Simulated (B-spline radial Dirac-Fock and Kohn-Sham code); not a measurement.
## Ionisation of each subshell: Ds⁹⁶⁺

System: the Ds⁹⁶⁺ ion in the configuration [Ne] 3s2 3p2 (predicted ground configuration); nuclear rms radius 6.0522 fm (A = 282).

Calculated with a radial finite-basis atomic code, using Dirac-Fock ΔSCF + Breit + QED. Electron correlation is not included. Energies are counted from the vacuum level.

All terms are in eV, carry their sign (relaxation lowers the binding energy) and add up to the binding energy; ⟨r⟩ is the mean radius of the orbital in the initial state.

| subshell | −ε (Koopmans) | relaxation | Gaunt | retardation | QED | binding energy | ⟨r⟩ (bohr) |
| --- | --- | --- | --- | --- | --- | --- | --- |
| 1s | 193910.9 | -44.24 | -982.06 | 87.49 | -496.56 | 192475.6 | 0.010 |
| 2s | 47282.8 | -7.50 | -129.98 | 10.45 | -95.99 | 47059.8 | 0.041 |
| 2p1/2 | 46345.8 | -12.32 | -214.63 | 12.00 | -19.75 | 46111.1 | 0.032 |
| 2p3/2 | 36340.9 | -6.25 | -111.88 | 30.10 | -15.56 | 36237.3 | 0.045 |
| 3s | 18781.9 | -0.73 | -34.69 | 3.90 | -24.66 | 18725.7 | 0.104 |
| 3p | 16629.4 | -0.68 | -37.48 | 7.76 | -5.89 | 16593.1 | 0.115 |

For the deepest level, K (1s), the Breit terms make up -0.465 % of the binding energy, QED -0.258 % and orbital relaxation -0.023 %.

Spin-orbit splittings: 2p 9873.8 eV.

Going to the tabulated ground configuration of the next ion removes an electron from M2,3 (3p), computed at 16593.1 eV. NIST lists 18400 ± 400 eV as the ionisation energy of this species (theoretical), +1806.87 eV from the computed value. Where a p, d or f shell is open in either ion the computed value averages over both j values and all terms, while the table refers to the lowest levels; that difference holds spin-orbit splitting (largest in heavy or highly charged ions), term energies where several electrons share open shells, and correlation, and it can reach 10 % or more.
